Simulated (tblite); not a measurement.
Species: 3-nitrotoluene, C7H7NO2.
Numbering: `[CH3:1][c:2]1[cH:3][cH:4][cH:5][c:6]([N+:7](=[O:8])[O-:9])[cH:10]1` (hydrogens: H11, H12, H13 on C1; H14 on C3; H15 on C4; H16 on C5; H17 on C10)

Computed geometry: GFN2-xTB, gas phase.

List the bond lengths, angles and torsions at this level.

| bond | length (Å) |
| --- | --- |
| C1–C2 | 1.496 |
| C2–C3 | 1.394 |
| C3–C4 | 1.385 |
| C4–C5 | 1.383 |
| C5–C6 | 1.389 |
| C6–N7 | 1.441 |
| N7=O8, N7–O9 | 1.213 |
| C6–C10 | 1.389 |
| C2–C10 | 1.386 |
| C1–H11, C1–H12, C1–H13 | 1.088 |
| C3–H14 | 1.080 |
| C4–H15 | 1.079 |
| C5–H16 | 1.079 |
| C10–H17 | 1.080 |

Bonds in one row agree within 0.01 Å and their mean is given. A selection of angles:
| angle | degrees |
| --- | --- |
| C1–C2–C3 | 120.4 |
| C1–C2–C10 | 121.1 |
| C3–C2–C10 | 118.5 |
| C2–C3–C4 | 121.3 |
| C3–C4–C5 | 120.2 |
| C4–C5–C6 | 118.6 |
| C5–C6–N7 | 119.4 |
| C5–C6–C10 | 121.5 |
| N7–C6–C10 | 119.1 |
| C6–N7–O8 | 117.8 |
| O8–N7–O9 | 124.5 |
| C2–C10–C6 | 119.9 |

Torsions: C5–C6–N7–O8 180° (antiperiplanar). The mirror-image conformer, all signs reversed, is as good.

The 6-membered ring C2–C3–C4–C5–C6–C10 has internal angles of 118.5° to 121.5° (sum 720°, against 720° for a flat polygon); it is planar, 0.00 Å rms from its mean plane, widest ring torsion 0°. The 10 heavy atoms lie in one plane (0.005 Å rms). The C–C distances run from 1.383 Å (C4–C5, aromatic) to 1.496 Å (C1–C2, drawn single), a spread of 0.113 Å. Of the pairs four or more bonds apart, O8···H17 is among the closest relative to their van der Waals radii: 2.36 Å, 87 % of the sum of Bondi's values. N7 (nitro nitrogen) is planar (angles 124.5°, 117.8° and 117.7°, sum 360.0°, 0.00 Å off the plane of its three neighbours).

Point group: near Cs, missed by 0.25 Å at most; the miss may be what the optimiser left on a soft mode. Its lowest GFN2-xTB frequency is 14 cm⁻¹, too small to tell a flat minimum from a shallow saddle.
